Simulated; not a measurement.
Reactions of CH5FO2Si, SMILES `OC[SiH](O)F`.

Isolated molecules relaxed with PBE0-D4/def2-TZVP; ΔE leaves out vibrations. CCSD(T)/CBS adds triple-zeta CCSD(T) − MP2 to the extrapolated MP2 energy (def2 sets, frozen cores). This one scheme is used for every species. DFT in def2-TZVPP. B3LYP here is the variant with VWN-RPA as its local correlation; programs differ in this. Open shells (•) are unrestricted, without spin–orbit coupling. Each species was taken in one conformer, which may not be the lowest.

```
                                                       reaction  r2SCAN-D4 (kcal/mol)  B3LYP-D4 (kcal/mol)  ωB97X-V (kcal/mol)  CCSD(T)/CBS(def2) (kcal/mol)
                 `OC[SiH](O)F` + `NBS` → `O[SiH](F)NBS` + CH₃OH                 -17.6                -18.1               -17.4                         -18.7
           `OC[SiH](O)F` + fluoromethane → `OC[SiH](F)CF` + H₂O                  32.0                 31.7                31.5                          31.5
                      `OC[SiH](O)F` + H₂S → `OC[SiH](O)S` + H–F                  20.8                 21.5                21.6                          20.3
`OC[SiH](O)F` + `C[SiH](O)O` → `C[Si@H](O)O[Si@@H](O)F` + CH₃OH                 -36.1                -36.9               -35.9                         -36.8
                      `OC[SiH](O)F` + CH₄ → `C[SiH](F)CO` + H₂O                  28.2                 28.3                27.7                          27.1
                     `OC[SiH](O)F` + HCl → `O[SiH](F)CCl` + H₂O                  -8.8                 -8.6                -8.3                         -10.4
                    `OC[SiH](O)F` → `[CH2][SiH](O)F`• + `[OH]`•                  86.0                 87.8                91.9                          92.1
               `OC[SiH](O)F` → `[CH2]` (triplet) + `O[SiH](O)F`                  54.9                 59.3                63.8                          59.1
                     `OC[SiH](O)F` + `PS` → `OCSP` + `O[SiH2]F`                   6.1                  6.1                 6.7                           6.1
                 `OC[SiH](O)F` + `C=N` → `C=N[SiH](O)F` + CH₃OH                 -14.8                -15.2               -14.4                         -14.9
```

Largest T1 diagnostic: 0.013, for `C=N[SiH](O)F`.

Wall-clock times of runs on species here (2 to 14 atoms): PBE0-D4/def2-TZVPP single point (25 runs), 0.15 to 10 s each on 2 to 4 threads, plus one NVIDIA H100 GPU for one of the runs; r2SCAN-D4/def2-TZVPP single point (25 runs), 0.45 to 10 s each on 2 to 4 threads, plus one NVIDIA H100 GPU for one of the runs; PBE0-D4/def2-TZVP relaxation (25 runs), 0.6 s to 6.6 min each on 2 to 4 threads, plus one NVIDIA H100 GPU for one of the runs; PBE0-D4/def2-TZVP vibrational analysis (22 runs), 0.8 s to 5.1 min each on 2 to 4 threads. They ran on various AMD EPYC, Arm Neoverse and Intel Xeon processors (where recorded). Some hosts and some GPUs were shared, and the program was a development build.
